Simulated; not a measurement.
## Energy profile

The step: C₃H₁₂GaSi ([CH3][Ga]([CH3])([CH3])[SiH3]) → C₃H₈Ga ([CH2][Ga]([CH3])[CH3]) + SiH₄; bonds formed: H1–Si6; bonds broken: H1–C2, Ga3–Si6 (atoms numbered as in the saddle structure below).

H1  (-1.558, -0.191, 0.633)
C2  (-0.688, 1.098, 0.768)
Ga3  (0.944, 0.616, -0.184)
C4  (2.414, -0.232, 0.821)
C5  (1.052, 0.911, -2.130)
Si6  (-2.618, -1.421, 0.607)
H7  (-1.420, 1.770, 0.321)
H8  (-0.714, 1.133, 1.857)
H9  (3.024, -0.878, 0.187)
H10  (3.072, 0.540, 1.232)
H11  (2.038, -0.818, 1.663)
H12  (0.188, 1.453, -2.519)
H13  (1.956, 1.469, -2.388)
H14  (1.115, -0.050, -2.650)
H15  (-2.930, -1.848, 1.996)
H16  (-2.009, -2.558, -0.136)
H17  (-3.866, -0.994, -0.079)
(Å)

Electronic energies by CCSD(T) at an estimated basis limit (MP2 extrapolated from triple and quadruple zeta, plus CCSD(T) − MP2 in triple zeta), on PBE0-D4/def2-TZVP structures; C$_{3}$H$_{12}$GaSi, doublet; no counterpoise correction; spin–orbit coupling, which lowers free halogen atoms and radicals such as OH and SH, is left out. Computed with an electronic-structure code (basis: def2-TZVPP and def2-QZVPP); correlated methods freeze the cores; orbitals are unrestricted. Filled d shells of the heavier atoms are correlated. The def2 sets are not built for correlating such inner shells, so the correlated values are less sure here. Extrapolation: Hartree–Fock as exp(−7.88 √X), correlation as X^−2.97.

Question: Give the profile in kJ/mol, counted from the separated reactants. (Judge from chemistry; the value comes from the calculation.)

Answer: The calculation gives:
```
                                                                                                                                                                     point  kJ/mol
separated: C$_{3}$H$_{9}$Ga (linked as [CH3][Ga]([CH3])[CH3]; H1, C2, Ga3, C4, C5, H7, H8, H9, H10, H11, H12, H13, H14; singlet) + SiH$_{3}$ (Si6, H15, H16, H17; doublet)     0.0
                                                                                                                                                           start structure   -27.3
                                                                                                                                                                    saddle    72.7
                                                                                                                                                             end structure    24.5
separated: SiH$_{4}$ (H1, Si6, H15, H16, H17; singlet) + C$_{3}$H$_{8}$Ga (linked as [CH2][Ga]([CH3])[CH3]; C2, Ga3, C4, C5, H7, H8, H9, H10, H11, H12, H13, H14; doublet)    37.6
```

The T1 diagnostic stays at or below 0.016. ⟨S²⟩ of the unrestricted Hartree–Fock references: 0.75 to 0.78 (a pure state has 0.75).

Radical steps of this kind take place in plasma deposition and etching.

For scale, one of the runs: CCSD(T)/def2-TZVPP, 351 basis functions, launched by `dft run in.yaml --threads 4 --pin off --events-out ev --progress --plain --max-ram 66560MiB --backend cuda --devices 0, --max-vram 37GiB`. The run took 59 s on 4 CPU threads of an AMD EPYC 7R13 and a share of one NVIDIA H100 (shared host), with 0.88 GiB of host memory at its peak.
